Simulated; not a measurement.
Values are calculated unless marked as measured or tabulated.
All-electron atom: the chlorine ion Cl11+ in [He] 2s2 2p2. Code: a radial shooting solver on a logarithmic mesh with Libxc functionals. Model: non-relativistic Kohn-Sham, exchange-only r2SCAN, spin-polarised, spherical densities, point nucleus; open shells are filled with parallel spins first; meta-GGA in the generalised Kohn-Sham scheme.

Local quantities along the radius. ELF = 1/(1 + alpha^2) is the electron localisation function; alpha = (tau - tau_W)/tau_unif compares the Pauli kinetic energy density with that of the uniform gas (summed over spins).

```
   r/bohr * ELF (the largest magnitude, 1, reaches the edge; | marks zero)
  0.00414 |                                                      *
 0.004593 |                                                      *
 0.005138 |                                                      *
 0.005747 |                                                      *
 0.006428 |                                                      *
  0.00719 |                                                      *
 0.008042 |                                                      *
 0.008995 |                                                      *
  0.01006 |                                                      *
  0.01116 |                                                      *
  0.01249 |                                                      *
  0.01397 |                                                      *
  0.01562 |                                                      *
  0.01747 |                                                      *
  0.01954 |                                                      *
  0.02186 |                                                      *
  0.02445 |                                                      *
  0.02713 |                                                      *
  0.03035 |                                                      *
  0.03394 |                                                      *
  0.03796 |                                                      *
  0.04246 |                                                      *
   0.0475 |                                                      *
  0.05312 |                                                      *
  0.05942 |                                                      *
  0.06593 |                                                      *
  0.07375 |                                                     *
  0.08249 |                                                    *
  0.09226 |                                                 *
   0.1032 |                                          *
   0.1154 |                               *
   0.1291 |                   *
   0.1444 |           *
   0.1602 |        *
   0.1792 |        *
   0.2005 |            *
   0.2242 |                    *
   0.2508 |                               *
   0.2805 |                                        *
   0.3138 |                                             *
   0.3509 |                                               *
   0.3894 |                                                *
   0.4356 |                                                 *
   0.4872 |                                                *
   0.5449 |                                               *
   0.6095 |                                            *
   0.6817 |                                      *
   0.7625 |                             *
   0.8529 |                 *
   0.9464 |       *
    1.059 | *
    1.184 |*
    1.324 *
    1.481 *
    1.657 *
```

On this mesh the ELF has minima near r = 0.18 bohr, which separate the shells, and maxima near 0.44 (0.90).

Timing: the calculation behind this needed 0.08 s of wall time on one thread (processor not recorded).
